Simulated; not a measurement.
Species: Po38+. Configuration: [Kr] 4d10.

Method: non-relativistic Kohn-Sham, TPSS, spin-polarised, spherical densities, point nucleus; meta-GGA in the generalised Kohn-Sham scheme; relativity is left out, which matters for an element this heavy; computed with a radial shooting solver on a logarithmic mesh with Libxc functionals.

Energy parts (eV):
total: -540083.45
kinetic: 540009.65
electron-nucleus: -1206911.32
Hartree: 135318.19
exchange-correlation: -8499.98

Orbitals (lengths in bohr, moments of r in powers of bohr):
\begin{tabular}{lrrrr}
orbital & occ. & eigenvalue (eV) & <r> & <1/r> \\ \hline
1s & 2 & -84688.80 & 0.01801 & 83.46 \\
2s & 2 & -15664.57 & 0.07569 & 19.70 \\
2p & 6 & -15150.05 & 0.06392 & 19.73 \\
3s & 2 & -4956.019 & 0.1883 & 7.759 \\
3p & 6 & -4715.369 & 0.1790 & 7.709 \\
3d & 10 & -4269.824 & 0.1559 & 7.625 \\
4s & 2 & -2150.985 & 0.3815 & 3.742 \\
4p & 6 & -2042.306 & 0.3787 & 3.683 \\
4d & 10 & -1846.325 & 0.3687 & 3.571 \\
5s & 0 & -1189.518 & 0.6676 & 2.115 \\
5p & 0 & -1138.429 & 0.6736 & 2.076 \\
\end{tabular}

The highest occupied level is 4d at -1846.3 eV. For comparison, the ionisation energy in NIST's Atomic Spectra Database is 1865 eV (theoretical). In exact Kohn-Sham theory the highest level is minus the ionisation energy; the functional's error, spin-orbit coupling or QED terms that a run lacks, the filling of open shells and the uncertainty of a tabulated value can all part the two. The density falls to 0.001 e/bohr^3 at r = 1.04 bohr. Summed over all electrons, <r^2> = 3.479 bohr^2, which gives a Langevin (diamagnetic) susceptibility term of -2.76 x 10^-6 cm^3/mol. Virial ratio -V/T = 2.00014.

Time and hardware: the run behind this took 0.13 s (wall time) on one thread (processor not recorded).
